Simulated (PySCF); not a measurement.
# Correlation energy of Se²⁹⁺ (selenium, charge +29)

[He] 2s2 2p1, 2P determinant. Computed with PySCF 2.14 in an even-tempered Gaussian basis (17 s from 8.1 bohr⁻², ratio 2.5; 10 p from 11 bohr⁻², ratio 2.5; 5 d from 43 bohr⁻², ratio 2.7; 4 f from 64 bohr⁻², ratio 2.7), with the spin-free X2C one-electron Hamiltonian (Gaussian nucleus). Frozen: nothing; 5 electrons correlated; the 11 highest virtual orbitals of each spin left out.

```json
{"level": "CCSD", "correlation energy (mhartree)": "-298.30"}
{"level": "(T)", "correlation energy (mhartree)": "-0.84"}
{"level": "CCSD(T)", "correlation energy (mhartree)": "-299.14"}
```

Diagnostics: T1 = 0.00048, D1 = 0.0011, largest double amplitude 0.092.

Spin-orbit coupling, absent here, splits the open shell strongly.

Cost of the coupled-cluster step: 33 s of wall time on 1 thread of Neoverse-N1 (shared host), for 5 correlated electrons.

Iterations:

```
CC2 = 0
CCSD nocc = (np.int64(3), np.int64(2)), nmo = (89, 89)
frozen orbitals [[89, 90, 91, 92, 93, 94, 95, 96, 97, 98, 99], [89, 90, 91, 92, 93, 94, 95, 96, 97, 98, 99]]
max_cycle = 100
direct = 0
conv_tol = 1e-08
conv_tol_normt = 1e-06
diis_space = 8
diis_start_cycle = 0
Init t2, MP2 energy = -0.226188973474496
Init E_corr(UCCSD) = -0.226188973474496
cycle = 1  E_corr(UCCSD) = -0.269431258695441  dE = -0.0432422852  norm(t1,t2) = 0.0307597
cycle = 2  E_corr(UCCSD) = -0.286485514160393  dE = -0.0170542555  norm(t1,t2) = 0.012718
cycle = 3  E_corr(UCCSD) = -0.298332046179866  dE = -0.011846532  norm(t1,t2) = 0.00523197
cycle = 4  E_corr(UCCSD) = -0.298295478430282  dE = 3.65677496e-05  norm(t1,t2) = 1.2976e-05
cycle = 5  E_corr(UCCSD) = -0.298298681860649  dE = -3.20343037e-06  norm(t1,t2) = 1.35563e-06
cycle = 6  E_corr(UCCSD) = -0.298298659941991  dE = 2.19186586e-08  norm(t1,t2) = 3.0594e-08
cycle = 7  E_corr(UCCSD) = -0.298298647204455  dE = 1.27375363e-08  norm(t1,t2) = 2.0631e-08
cycle = 8  E_corr(UCCSD) = -0.298298640497774  dE = 6.70668049e-09  norm(t1,t2) = 1.49789e-08
UCCSD converged
E(UCCSD) = -1535.459238723059  E_corr = -0.298298640497774
UCCSD(T) correction = -0.000836138541693
```

At this charge the one-electron X2C treatment keeps the bare 1/r₁₂, with no two-electron picture change or Breit term. That inflates the 1s pair energies well beyond their four-component values; and a scalar Hamiltonian misses the large spin-orbit splitting of the p shells, which matters for ns² → np² pairs.
